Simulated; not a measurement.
Ideal-gas functions of `IB1BC1` at 298.15 K and 1 bar, from a frequency run at PBE0-D4/def2-TZVP.

Molar mass 163.56 g/mol, point group Cs (symmetry number 1), electronic degeneracy 1, moments of inertia 20.248, 277.118, 297.366 u Å². Harmonic wavenumbers (cm⁻¹, unscaled): 173, 210, 373, 441, 622, 729, 801, 880, 920, 1103, 1408, 1665, 2697, 2724, 3179.

Use S(trans) = R[1.5 ln M + 2.5 ln T − 1.1517]; rotational temperatures θ = 24.2544 K / I; S(rot) = R[ln(√π/σ · √(T³/θAθBθC)) + 1.5]; for each mode x = 1.438777 ν̃/T, S = R[x/(eˣ − 1) − ln(1 − e⁻ˣ)] and H = RT x/(eˣ − 1); 1 cm⁻¹ = 0.0119627 kJ/mol; R = 8.31446 J/(mol·K).

**Question.** By hand: the entropy, in J/(mol·K).

**Answer.** Translation 172.4. Rotation: θ = 1.1979, 0.0875, 0.0816 K, giving 108.1. Vibration, mode by mode: 10.05, 8.55, 4.47, 3.45, 1.73, 1.14, 0.86, 0.63, 0.54, 0.26, 0.07, 0.02, 0.00, 0.00, 0.00, in all 31.8. Electronic 0.0. Sum 312.3 J/(mol·K).

**Question.** By hand: H − E and G − E in kJ/mol, counted from the electronic energy.

**Answer.** Zero-point energy ½ × 17925 × 0.0119627 = 107.2; thermal vibration 5.9; translation, rotation and pV give 4 RT = 9.9. H − E = 123.0 kJ/mol, and G − E = 123.0 − 298.15 × 312.3/1000 = 29.9 kJ/mol.

Vibration gives 10 % of the entropy.

Wall-clock times of runs on this molecule (7 atoms): PBE0-D4/def2-TZVP relaxation, 20 s; PBE0-D4/def2-TZVP vibrational analysis, 86 s. They ran on 2 threads of Arm Neoverse V2. The hosts were shared with other jobs. The program was a development build.
